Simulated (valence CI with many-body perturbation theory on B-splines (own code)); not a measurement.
**Pa¹⁹⁺: E2, M1 decay**

Computed by valence CI with perturbative core correlation (CI+MBPT): four valence electrons over a frozen Dirac-Fock core [Xe] 4f14, a basis of 9 s, 9 p, 10 d, 8 f, 5 g, 3 h, 1 i functions for each j, with the one-electron correlation potential Σ1 (screened to all orders), the two-electron term Σ2, the three-electron term Σ3, Breit, model QED; selected single and double excitations, second order for the rest (own B-spline code, finite nucleus).

No measured levels were compared; by estimate terms of the open shell hold to 2 to 4 % of their energy, and close levels can change places. Only levels of the ground parity were solved; by the run's estimate the other parity begins above the list, which can be wrong where configurations are misplaced.

Lines 51 to 100 of 120 in falling wavelength, among levels below 383680 cm⁻¹, chosen from the decays that carry over 1 % of a level's rate. Wavelengths and rates use the calculated energies, so an error of 3000 cm⁻¹ moves a line at 1315 Å by 3.9 % and its rate by three times that or more. Electric multipoles are in the length gauge, E1 and E2 with the static RPA response of the core. S is in atomic units (e²a₀⁴ for E2 and M2, e²a₀⁶ for E3), for M1 in squared Bohr magnetons. Weak lines are less certain than strong ones. Lines between different terms over intervals too small for the method are left out, as are lines whose strength nearly cancels. The highest levels of a list are the least certain.

Levels are named by their leading jj configuration (3d3/2^4 stands for four electrons in 3d with j = 3/2), which in mixed levels can hold well under half, so a name can repeat and another be missing. Letters in brackets count levels of one name in rising energy.

| λ vac (Å) | Upper | Lower | Type | A (s⁻¹) | S (a.u.) |
| --- | --- | --- | --- | --- | --- |
| 1315 | (5d3/2 5d5/2^3) J=4 [a] | (5d3/2^2 5d5/2^2) J=3 [a] | M1 | 3.66e+03 | 2.77e+00 |
| 1315 | (5d3/2 5d5/2^3) J=2 [a] | (5d3/2^2 5d5/2^2) J=2 [b] | M1 | 3.26e+03 | 1.37e+00 |
| 1310 | (5d3/2^2 5d5/2^2) J=4 [b] | (5d3/2^3 5d5/2) J=3 | M1 | 1.28e+03 | 9.59e-01 |
| 1307 | (5d3/2 5d5/2^3) J=3 [a] | (5d3/2^2 5d5/2^2) J=3 [a] | M1 | 6.27e+03 | 3.63e+00 |
| 1285 | (5d3/2^2 5d5/2^2) J=2 [b] | (5d3/2^3 5d5/2) J=3 | M1 | 2.51e+01 | 9.87e-03 |
| 1280 | (5d3/2 5d5/2^3) J=5 | (5d3/2^2 5d5/2^2) J=5 | M1 | 2.33e+03 | 1.99e+00 |
| 1279 | (5d3/2 5d5/2^3) J=4 [a] | (5d3/2^2 5d5/2^2) J=4 [a] | M1 | 1.01e+04 | 7.04e+00 |
| 1275 | (5d3/2 5d5/2^3) J=2 [a] | (5d3/2^2 5d5/2^2) J=3 [b] | M1 | 4.16e+03 | 1.60e+00 |
| 1274 | (5d3/2^2 5d5/2^2) J=2 [a] | (5d3/2^3 5d5/2) J=1 | M1 | 9.03e+03 | 3.46e+00 |
| 1271 | (5d3/2 5d5/2^3) J=4 [b] | (5d3/2^2 5d5/2^2) J=4 [c] | M1 | 3.02e+03 | 2.07e+00 |
| 1256 | (5d3/2 5d5/2^3) J=3 [b] | (5d3/2^2 5d5/2^2) J=2 [b] | M1 | 1.88e+03 | 9.65e-01 |
| 1253 | (5d5/2^4) J=4 | (5d3/2 5d5/2^3) J=5 | M1 | 2.94e+03 | 1.93e+00 |
| 1242 | (5d3/2 5d5/2^3) J=6 | (5d3/2^2 5d5/2^2) J=5 | M1 | 3.99e+03 | 3.68e+00 |
| 1238 | (5d3/2 5d5/2^3) J=1 [b] | (5d3/2^2 5d5/2^2) J=2 [c] | M1 | 3.61e+03 | 7.61e-01 |
| 1236 | (5d3/2 5d5/2^3) J=3 [a] | (5d3/2^2 5d5/2^2) J=2 [a] | M1 | 9.36e+03 | 4.59e+00 |
| 1233 | (5d3/2 5d5/2^3) J=3 [b] | (5d3/2^2 5d5/2^2) J=4 [b] | M1 | 1.36e+03 | 6.61e-01 |
| 1232 | (5d3/2 5d5/2^3) J=3 [c] | (5d3/2^2 5d5/2^2) J=2 [c] | M1 | 2.59e+03 | 1.26e+00 |
| 1230 | (5d3/2^3 5d5/2) J=2 | (5d3/2^4) J=0 | E2 | 1.05e+01 | 1.32e-01 |
| 1220 | (5d3/2 5d5/2^3) J=3 [b] | (5d3/2^2 5d5/2^2) J=3 [b] | M1 | 3.97e+03 | 1.87e+00 |
| 1219 | (5d3/2^2 5d5/2^2) J=3 [b] | (5d3/2^3 5d5/2) J=2 | M1 | 1.80e+02 | 8.47e-02 |
| 1219 | (5d3/2^2 5d5/2^2) J=3 [b] | (5d3/2^3 5d5/2) J=4 | M1 | 3.63e+03 | 1.70e+00 |
| 1206 | (5d3/2^2 5d5/2^2) J=4 [b] | (5d3/2^3 5d5/2) J=4 | M1 | 5.61e+01 | 3.28e-02 |
| 1186 | (5d3/2^2 5d5/2^2) J=2 [b] | (5d3/2^3 5d5/2) J=2 | M1 | 1.38e+03 | 4.25e-01 |
| 1161 | (5d3/2 5d5/2^3) J=2 [a] | (5d3/2^2 5d5/2^2) J=1 | M1 | 2.09e+03 | 6.05e-01 |
| 1126 | (5d3/2 5d5/2^3) J=5 | (5d3/2^2 5d5/2^2) J=4 [a] | M1 | 1.30e+03 | 7.58e-01 |
| 1123 | (5d3/2 5d5/2^3) J=1 [a] | (5d3/2^2 5d5/2^2) J=2 [a] | M1 | 8.46e+03 | 1.33e+00 |
| 1117 | (5d3/2 5d5/2^3) J=2 [b] | (5d3/2^2 5d5/2^2) J=2 [c] | M1 | 3.84e+03 | 9.92e-01 |
| 1111 | (5d5/2^4) J=4 | (5d3/2 5d5/2^3) J=3 [a] | M1 | 7.60e+03 | 3.48e+00 |
| 1105 | (5d5/2^4) J=4 | (5d3/2 5d5/2^3) J=4 [a] | M1 | 1.12e+04 | 5.03e+00 |
| 1086 | (5d3/2 5d5/2^3) J=1 [a] | (5d3/2^2 5d5/2^2) J=0 [a] | M1 | 8.22e+03 | 1.17e+00 |
| 1013 | (5d3/2^2 5d5/2^2) J=2 [c] | (5d3/2^3 5d5/2) J=3 | M1 | 7.86e+03 | 1.52e+00 |
| 1007 | (5d5/2^4) J=2 | (5d3/2 5d5/2^3) J=1 [a] | M1 | 8.83e+03 | 1.67e+00 |
| 1004 | (5d3/2 5d5/2^3) J=2 [a] | (5d3/2^2 5d5/2^2) J=3 [a] | M1 | 4.12e+03 | 7.72e-01 |
| 984.2 | (5d3/2 5d5/2^3) J=1 [b] | (5d3/2^2 5d5/2^2) J=2 [b] | M1 | 3.18e+02 | 3.37e-02 |
| 969.2 | (5d3/2 5d5/2^3) J=3 [b] | (5d3/2^2 5d5/2^2) J=3 [a] | M1 | 1.24e+03 | 2.93e-01 |
| 966.5 | (5d3/2 5d5/2^3) J=3 [c] | (5d3/2^2 5d5/2^2) J=4 [b] | M1 | 3.94e+02 | 9.22e-02 |
| 956.7 | (5d3/2^2 5d5/2^2) J=4 [c] | (5d3/2^3 5d5/2) J=3 | M1 | 2.56e+03 | 7.48e-01 |
| 950.7 | (5d3/2^2 5d5/2^2) J=2 [c] | (5d3/2^3 5d5/2) J=2 | M1 | 2.38e+03 | 3.79e-01 |
| 949.6 | (5d3/2 5d5/2^3) J=3 [b] | (5d3/2^2 5d5/2^2) J=4 [a] | M1 | 1.47e+03 | 3.27e-01 |
| 942.3 | (5d3/2 5d5/2^3) J=0 | (5d3/2^2 5d5/2^2) J=1 | M1 | 5.87e+03 | 1.82e-01 |
| 939.7 | (5d3/2^2 5d5/2^2) J=2 [b] | (5d3/2^3 5d5/2) J=1 | M1 | 4.26e+02 | 6.55e-02 |
| 930.5 | (5d5/2^4) J=2 | (5d3/2 5d5/2^3) J=3 [a] | M1 | 6.27e+03 | 9.36e-01 |
| 929.9 | (5d3/2 5d5/2^3) J=3 [b] | (5d3/2^2 5d5/2^2) J=2 [a] | M1 | 2.59e+02 | 5.41e-02 |
| 928.2 | (5d3/2 5d5/2^3) J=4 [b] | (5d3/2^2 5d5/2^2) J=3 [b] | M1 | 3.02e+03 | 8.07e-01 |
| 906.4 | (5d3/2 5d5/2^3) J=2 [b] | (5d3/2^2 5d5/2^2) J=2 [b] | M1 | 3.21e+02 | 4.43e-02 |
| 895.4 | (5d3/2 5d5/2^3) J=1 [b] | (5d3/2^2 5d5/2^2) J=1 | M1 | 1.85e+03 | 1.47e-01 |
| 887.5 | (5d3/2 5d5/2^3) J=2 [b] | (5d3/2^2 5d5/2^2) J=3 [b] | M1 | 1.02e+03 | 1.32e-01 |
| 859.9 | (5d5/2^4) J=4 | (5d3/2^2 5d5/2^2) J=4 [c] | M1 | 9.88e+02 | 2.10e-01 |
| 830.6 | (5d3/2 5d5/2^3) J=4 [b] | (5d3/2^2 5d5/2^2) J=5 | M1 | 4.18e+03 | 8.00e-01 |
| 830.5 | (5d3/2 5d5/2^3) J=2 [b] | (5d3/2^2 5d5/2^2) J=1 | M1 | 1.95e+03 | 2.07e-01 |

Run time: the run behind this needed 2.7 min of wall time on one thread of Arm Neoverse V1. The host was shared with other jobs.
